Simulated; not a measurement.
Results of a calculation; reference values are marked as such.
Q: Valence configurations of the fermium ion Fm3+ (all share [Rn]). Level of theory: scalar-relativistic Kohn-Sham, PBE, spin-polarised, spherical densities, finite nucleus; open shells are filled with parallel spins first (spin-orbit coupling, left out, can overturn this in heavy ions); Fermi nuclear charge, rms radius 5.89 fm (estimated from 0.836 A^(1/3) + 0.57 fm) (a radial shooting solver on a logarithmic mesh with Libxc functionals). Order these by energy: 5f10 7s1; 5f9 7p2; 5f8 6d2 7s1; 5f10 7p1; 5f9 7s2; 5f7.5 6d2 7s1.5; 5f10 6d1; 5f9.5 7p1.5; 5f11; 5f9 6d1 7s1.

A: From the lowest, in eV above it: 5f11 0.000; 5f10 7s1 11.167; 5f10 6d1 11.288; 5f10 7p1 19.086; 5f9 6d1 7s1 25.604; 5f9 7s2 27.766; 5f9.5 7p1.5 30.701; 5f8 6d2 7s1 42.589; 5f9 7p2 43.784; 5f7.5 6d2 7s1.5 54.343. NIST lists [Rn] 5f11 as the ground configuration; this level of theory agrees among the configurations tried. The energies are those of spherical high-spin densities, not of single terms.

Time and hardware: 10 timed runs behind this took 0.34 to 0.38 s of wall time each (median 0.36 s), on one thread (processor not recorded).
